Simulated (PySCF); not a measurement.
Predicted microwave data (PySCF 2.14.0, PBE0-D3(BJ)/def2-SVP geometry optimisation, gas phase) for one isomer of C5H6O2:

```
Rotational constants : A = 5911, B = 1871, C = 1422 MHz
Dipole components    : |μa| = 1.60 D, |μb| = 0.65 D, |μc| = 0.06 D
Inertial defect      : -0.21 u·Å²
κ                    : -0.80
```

Question: Which structure is it? (One computed conformer of each.)
A. `[CH2:1]=[CH:2][C:3](=[CH2:4])[O:5][CH:6]=[O:7]` with C1–C2–C3–C4 180°, C2–C3–O5–C6 -176°, C3–O5–C6–O7 0°
B. `[CH3:1][C:2]#[C:3][C:4](=[O:5])[O:6][CH3:7]` with C3–C4–O6–C7 180°
C. `[OH:1][CH2:2][c:3]1[cH:4][cH:5][cH:6][o:7]1` with H–O1–C2–C3 -55°, O1–C2–C3–C4 -115°

Answer: A. It is C=CC(=C)OC=O, an asymmetric top. The candidates at the same level (rigid rotor, commonest isotopes):

```csv
SMILES,A (MHz),B (MHz),C (MHz),μa (D),μb (D),μc (D),Δ (u·Å²),point group,rotor
CC#CC(=O)OC,8706,1210,1077,1.26,1.85,0.02,-6.39,–,near-prolate asymmetric top
OCc1ccco1,7051,1981,1670,1.36,0.30,0.63,-24.17,C1,asymmetric top
C=CC(=C)OC=O,5911,1871,1422,1.60,0.65,0.06,-0.21,near Cs,asymmetric top
```

`OCc1ccco1` has A 19 % too high; `CC#CC(=O)OC` has A 47 % too high. No structure here is proved a minimum.

Timing: 3 timed runs behind this (PBE0-D3(BJ)/def2-SVP geometry optimisation; inputs of 13 atoms) needed 28 s to 2.2 min of wall time each, on one thread (processor not recorded).
